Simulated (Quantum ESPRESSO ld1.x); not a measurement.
Results of a calculation; reference values are marked as such.
Species: Cm31+. Configuration: [Kr] 4d10 4f14 5s2 5p3. Level of theory: scalar-relativistic Kohn-Sham, LDA (Slater exchange, Perdew-Wang correlation), spin-polarised, spherical densities, point nucleus; open shells are filled with parallel spins first (ld1.x of Quantum ESPRESSO 7.5).

Radial electron density D(r) = 4 pi r^2 rho(r):

| r (bohr) | D(r) (e/bohr) | spin D(r) |
|---|---|---|
| 0.0007737 | 20.35 | -0.000197 |
| 0.0008793 | 23.92 | -0.000205 |
| 0.0009994 | 28.04 | -0.000201 |
| 0.001145 | 33.07 | -0.000173 |
| 0.001301 | 38.49 | -0.000111 |
| 0.001479 | 44.59 | 0.00000970 |
| 0.001695 | 51.88 | 0.000236 |
| 0.001926 | 59.48 | 0.000591 |
| 0.002189 | 67.76 | 0.00116 |
| 0.002488 | 76.66 | 0.00204 |
| 0.00285 | 86.63 | 0.00349 |
| 0.003239 | 96.29 | 0.00558 |
| 0.003682 | 105.9 | 0.00868 |
| 0.004218 | 115.8 | 0.0136 |
| 0.004794 | 124.2 | 0.0204 |
| 0.005449 | 131.3 | 0.0301 |
| 0.006193 | 136.7 | 0.0440 |
| 0.007095 | 140.0 | 0.0648 |
| 0.008064 | 140.7 | 0.0919 |
| 0.009165 | 138.9 | 0.128 |
| 0.0105 | 135.0 | 0.180 |
| 0.01193 | 130.1 | 0.242 |
| 0.01356 | 125.5 | 0.319 |
| 0.01542 | 122.7 | 0.408 |
| 0.01766 | 123.5 | 0.512 |
| 0.02007 | 129.1 | 0.609 |
| 0.02281 | 139.7 | 0.691 |
| 0.02614 | 155.1 | 0.738 |
| 0.02971 | 170.7 | 0.723 |
| 0.03376 | 183.7 | 0.635 |
| 0.03838 | 190.2 | 0.472 |
| 0.04397 | 187.7 | 0.251 |
| 0.04997 | 177.1 | 0.0642 |
| 0.05679 | 163.0 | -0.0105 |
| 0.06507 | 151.6 | 0.125 |
| 0.07395 | 150.2 | 0.474 |
| 0.08405 | 159.2 | 0.939 |
| 0.09553 | 173.6 | 1.31 |
| 0.1094 | 183.6 | 1.32 |
| 0.1244 | 179.2 | 0.893 |
| 0.1414 | 160.3 | 0.272 |
| 0.162 | 134.0 | -0.0460 |
| 0.1841 | 117.0 | 0.422 |
| 0.2092 | 115.0 | 1.53 |
| 0.2378 | 123.7 | 2.53 |
| 0.2724 | 130.8 | 2.50 |
| 0.3096 | 124.0 | 1.33 |
| 0.3519 | 103.2 | 0.114 |
| 0.4032 | 74.39 | 0.386 |
| 0.4582 | 50.45 | 2.61 |
| 0.5208 | 33.63 | 5.58 |
| 0.5919 | 22.58 | 7.36 |
| 0.6782 | 14.08 | 6.84 |
| 0.7708 | 7.861 | 4.70 |
| 0.876 | 3.565 | 2.42 |
| 1.004 | 1.157 | 0.859 |
| 1.141 | 0.2937 | 0.232 |
| 1.296 | 0.05300 | 0.0441 |
| 1.474 | 0.006523 | 0.00566 |
| 1.688 | 0.0004393 | 0.000395 |

D(r) has 4 maxima, at r = 0.00781, 0.0396, 0.113, 0.275 bohr, and minima at 0.0162, 0.0705, 0.199 bohr, inside which lie 1.83, 10.77, 30.42 electrons.

The run behind this took 1.5 s on one thread (processor not recorded).
